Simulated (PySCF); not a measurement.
Isomers of C7H9PS, mass 156.016 u with the commonest isotopes. Level of theory: PBE0/pcSseg-1 in PySCF (dipole) on a GFN2-xTB geometry, gas phase. One conformer each, none proved a minimum here; rigid rotors.

Question: Order these by radius of gyration √(Σ m r²/M), smallest first.
A. `[CH3:1][C:2]([CH3:3])=[P:4][c:5]1[cH:6][cH:7][cH:8][s:9]1` with C2–P4–C5–C6 -176°
B. `[CH3:1][S:2][c:3]1[cH:4][cH:5][cH:6][c:7]([CH3:8])[p:9]1` with C1–S2–C3–C4 180°
C. `[CH3:1][S:2][c:3]1[cH:4][cH:5][p:6][c:7]([CH3:8])[cH:9]1` with C1–S2–C3–C4 0°
D. `[CH3:1][CH2:2]/[CH:3]=[P:4]/[c:5]1[cH:6][cH:7][s:8][cH:9]1` with C1–C2–C3–P4 -1°, C3–P4–C5–C6 -145°

Answer: B (2.276 Å), A (2.310 Å), C (2.393 Å), D (2.618 Å).

Question: Order these by rotational constant A, largest first.
A. `[CH3:1][CH2:2]/[CH:3]=[P:4]/[c:5]1[cH:6][cH:7][s:8][cH:9]1` with C1–C2–C3–P4 -1°, C3–P4–C5–C6 -145°
B. `[CH3:1][S:2][c:3]1[cH:4][cH:5][cH:6][c:7]([CH3:8])[p:9]1` with C1–S2–C3–C4 180°
C. `[CH3:1][S:2][c:3]1[cH:4][cH:5][c:6]([CH3:7])[p:8][cH:9]1` with C1–S2–C3–C4 180°
D. `[CH3:1][C:2]([CH3:3])=[P:4][c:5]1[cH:6][cH:7][cH:8][s:9]1` with C2–P4–C5–C6 -176°
E. `[CH3:1][S:2][c:3]1[cH:4][cH:5][p:6][c:7]([CH3:8])[cH:9]1` with C1–S2–C3–C4 0°

Answer: A (3947 MHz), C (2969 MHz), D (2838 MHz), E (2451 MHz), B (2290 MHz).

Question: Order these by rotational constant B, smallest first.
A. `[CH3:1][S:2][c:3]1[cH:4][cH:5][cH:6][c:7]([CH3:8])[p:9]1` with C1–S2–C3–C4 180°
B. `[CH3:1][C:2]([CH3:3])=[P:4][c:5]1[cH:6][cH:7][cH:8][s:9]1` with C2–P4–C5–C6 -176°
C. `[CH3:1][CH2:2]/[CH:3]=[P:4]/[c:5]1[cH:6][cH:7][s:8][cH:9]1` with C1–C2–C3–P4 -1°, C3–P4–C5–C6 -145°
D. `[CH3:1][S:2][c:3]1[cH:4][cH:5][p:6][c:7]([CH3:8])[cH:9]1` with C1–S2–C3–C4 0°
E. `[CH3:1][S:2][c:3]1[cH:4][cH:5][c:6]([CH3:7])[p:8][cH:9]1` with C1–S2–C3–C4 180°

Answer: C (529.5 MHz), E (683.5 MHz), D (732.2 MHz), B (767.7 MHz), A (855.5 MHz).

```csv
SMILES,point group,Ia (u·Å²),Ib (u·Å²),Ic (u·Å²),κ,μa (D),μb (D),μc (D)
CSc1cccc(C)p1,Cs,220.67,590.72,805.05,-0.73,0.92,0.14,0.01
CC(C)=Pc1cccs1,near Cs,178.08,658.29,829.27,-0.86,0.12,1.24,0.09
CSc1ccpc(C)c1,near Cs,206.23,690.27,890.12,-0.83,2.06,0.34,0.02
CC/C=P/c1ccsc1,C1,128.03,954.52,1055.50,-0.97,0.29,0.89,0.52
CSc1ccc(C)pc1,near Cs,170.22,739.36,903.20,-0.90,0.44,0.15,0.02
```

Cost: 5 timed runs behind this (PBE0/pcSseg-1 NMR shielding; inputs of 18 atoms) took 31 s to 1.9 min of wall time each (median 51 s), on one thread of Arm Neoverse V2 or Intel Xeon Platinum 8488C (where recorded). Some hosts were shared with other jobs.
